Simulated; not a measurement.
cis-Ni(NH3)2(tfac)2 (C10H14F6N2NiO4), 37 atoms. Hardware: 2 threads of AMD EPYC 7R13 on a shared host and a share (18 GiB) of an NVIDIA H100 80GB HBM3.

Correlated methods freeze 27 core orbitals; core or outer-core shells of Ni are correlated, in sets that lack core-valence functions. Single mean-field runs in def2-SVP, def2-TZVP are fitted with def2-universal-jkfit.

Question: How many basis functions does each of these runs have, and roughly what does it cost? PBE0-D4/def2-TZVP, charge 1 quartet, energy, from earlier orbitals; LC-ωPBE (ω = 0.10 bohr⁻¹)/def2-SVP, charge -1 doublet at the geometry of the charge 0 triplet, energy, from earlier orbitals; PBE0-D4/def2-TZVP, charge 0 singlet, energy, from earlier orbitals; LC-ωPBE (ω = 0.15 bohr⁻¹)/def2-SVP, charge 0 singlet, energy, from earlier orbitals; LC-ωPBE (ω = 0.10 bohr⁻¹)/def2-SVP, charge 0 singlet, energy, from earlier orbitals; PBE-D4/def2-TZVP, charge 0 singlet, energy, from earlier orbitals; LDA (SPW92)/def2-TZVP, charge 1 quartet at the geometry of the charge 0 triplet, energy, from earlier orbitals; LC-ωPBE (ω = 0.20 bohr⁻¹)/def2-SVP, charge 1 quartet at the geometry of the charge 0 triplet, energy, from earlier orbitals; LC-ωPBE (ω = 0.15 bohr⁻¹)/def2-SVP, charge 0 triplet, energy, from earlier orbitals; LC-ωPBE (ω = 0.10 bohr⁻¹)/def2-SVP, charge 0 triplet, energy, from earlier orbitals; LC-ωPBE (ω = 0.15 bohr⁻¹)/def2-SVP, charge -1 doublet at the geometry of the charge 0 triplet, energy, from earlier orbitals; RPA@PBE/def2-SVP, charge 0 triplet, energy, from earlier orbitals.

Answer: Other jobs shared the machine, so times can vary by a factor of up to 3. A dash marks memory too small to be measured apart from the calling script's.

```
                                                                                                                         run  functions  fitting or Cholesky vectors  wall time  peak host memory (GiB)
                                                           PBE-D4/def2-TZVP, charge 0 singlet, energy, from earlier orbitals        811                         2190      5.5 s                       –
                                                          PBE0-D4/def2-TZVP, charge 0 singlet, energy, from earlier orbitals        811                         2190        6 s                       –
                                         LC-ωPBE (ω = 0.15 bohr⁻¹)/def2-SVP, charge 0 singlet, energy, from earlier orbitals        409                         2190        7 s                       –
              LDA (SPW92)/def2-TZVP, charge 1 quartet at the geometry of the charge 0 triplet, energy, from earlier orbitals        811                         2190        7 s                       –
                                         LC-ωPBE (ω = 0.10 bohr⁻¹)/def2-SVP, charge 0 singlet, energy, from earlier orbitals        409                         2190      7.5 s                       –
                                         LC-ωPBE (ω = 0.15 bohr⁻¹)/def2-SVP, charge 0 triplet, energy, from earlier orbitals        409                         2190      7.5 s                       –
                                         LC-ωPBE (ω = 0.10 bohr⁻¹)/def2-SVP, charge 0 triplet, energy, from earlier orbitals        409                         2190      8.1 s                       –
                                                           RPA@PBE/def2-SVP, charge 0 triplet, energy, from earlier orbitals        409                         4103       12 s                     2.2
 LC-ωPBE (ω = 0.20 bohr⁻¹)/def2-SVP, charge 1 quartet at the geometry of the charge 0 triplet, energy, from earlier orbitals        409                         2190       15 s                       –
LC-ωPBE (ω = 0.15 bohr⁻¹)/def2-SVP, charge -1 doublet at the geometry of the charge 0 triplet, energy, from earlier orbitals        409                         2190       16 s                       –
LC-ωPBE (ω = 0.10 bohr⁻¹)/def2-SVP, charge -1 doublet at the geometry of the charge 0 triplet, energy, from earlier orbitals        409                         2190       16 s                       –
                                                          PBE0-D4/def2-TZVP, charge 1 quartet, energy, from earlier orbitals        811                         2190       27 s                       –
```
